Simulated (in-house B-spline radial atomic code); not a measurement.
Orbital energies and mean radii along the 47-electron series, configuration [Kr] 4d10 4f1. The effective charge is n√(-2ε), a non-relativistic measure. Computed with a radial B-spline atomic code at the basis-set limit: Dirac-Hartree-Fock, average of the configuration, finite nuclei.

For ions that NIST doesn't list, the configuration is carried over from the isoelectronic series.

| ion | Z | energy of 4d5/2 (Eh) | mean radius of 4d5/2 (bohr) | energy of 4f7/2 (Eh) | mean radius of 4f7/2 (bohr) | energy of 4p1/2 (Eh) | mean radius of 4p1/2 (bohr) | energy of 4f5/2 (Eh) | mean radius of 4f5/2 (bohr) | effective charge of 4d5/2 |
| --- | --- | --- | --- | --- | --- | --- | --- | --- | --- | --- |
| Cm49+ | 96 | -106.71 | 0.30457 | -94.45 | 0.27966 | -132.63 | 0.27881 | -95.195 | 0.27617 | 58.435 |
| Bk50+ | 97 | -110.48 | 0.30003 | -97.993 | 0.27522 | -137.52 | 0.27403 | -98.784 | 0.2717 | 59.46 |
| Cf51+ | 98 | -114.33 | 0.29561 | -101.6 | 0.27092 | -142.52 | 0.26937 | -102.44 | 0.26738 | 60.485 |
| Es52+ | 99 | -118.23 | 0.29132 | -105.27 | 0.26676 | -147.65 | 0.26482 | -106.15 | 0.26319 | 61.51 |
| Fm53+ | 100 | -122.2 | 0.28716 | -108.99 | 0.26273 | -152.88 | 0.26036 | -109.94 | 0.25913 | 62.534 |
| Md54+ | 101 | ? | ? | ? | ? | ? | ? | ? | ? | ? |
| No55+ | 102 | ? | ? | ? | ? | ? | ? | ? | ? | ? |
| Lr56+ | 103 | -134.5 | 0.27534 | -120.55 | 0.25137 | -169.33 | 0.24756 | -121.66 | 0.24769 | 65.604 |
| Rf57+ | 104 | -138.72 | 0.27161 | -124.53 | 0.2478 | -175.07 | 0.24347 | -125.7 | 0.24409 | 66.627 |
| Db58+ | 105 | ? | ? | ? | ? | ? | ? | ? | ? | ? |
| Sg59+ | 106 | -147.37 | 0.26443 | -132.66 | 0.24097 | -186.95 | 0.23553 | -133.97 | 0.23721 | 68.672 |

(1) Fill in the row of Md54+.

(2) Fill in the row of No55+.

(3) Fill in the row of Db58+.

(4) How does the screening of 4d5/2 change?

## Answers

(1) energy of 4d5/2 (Eh): -126.24; mean radius of 4d5/2 (bohr): 0.28311; energy of 4f7/2 (Eh): -112.78; mean radius of 4f7/2 (bohr): 0.25883; energy of 4p1/2 (Eh): -158.24; mean radius of 4p1/2 (bohr): 0.256; energy of 4f5/2 (Eh): -113.78; mean radius of 4f5/2 (bohr): 0.2552; effective charge of 4d5/2: 63.558.

(2) energy of 4d5/2 (Eh): -130.33; mean radius of 4d5/2 (bohr): 0.27917; energy of 4f7/2 (Eh): -116.64; mean radius of 4f7/2 (bohr): 0.25504; energy of 4p1/2 (Eh): -163.73; mean radius of 4p1/2 (bohr): 0.25174; energy of 4f5/2 (Eh): -117.69; mean radius of 4f5/2 (bohr): 0.25139; effective charge of 4d5/2: 64.581.

(3) energy of 4d5/2 (Eh): -143.01; mean radius of 4d5/2 (bohr): 0.26797; energy of 4f7/2 (Eh): -128.56; mean radius of 4f7/2 (bohr): 0.24434; energy of 4p1/2 (Eh): -180.94; mean radius of 4p1/2 (bohr): 0.23946; energy of 4f5/2 (Eh): -129.8; mean radius of 4f5/2 (bohr): 0.2406; effective charge of 4d5/2: 67.649.

(4) Z less the effective charge goes from 37.57 at Z = 96 to 37.33 at Z = 106.

Cost: 11 timed runs behind this needed 0.5 to 0.95 s of wall time each (median 0.9 s), on one thread (processor not recorded).
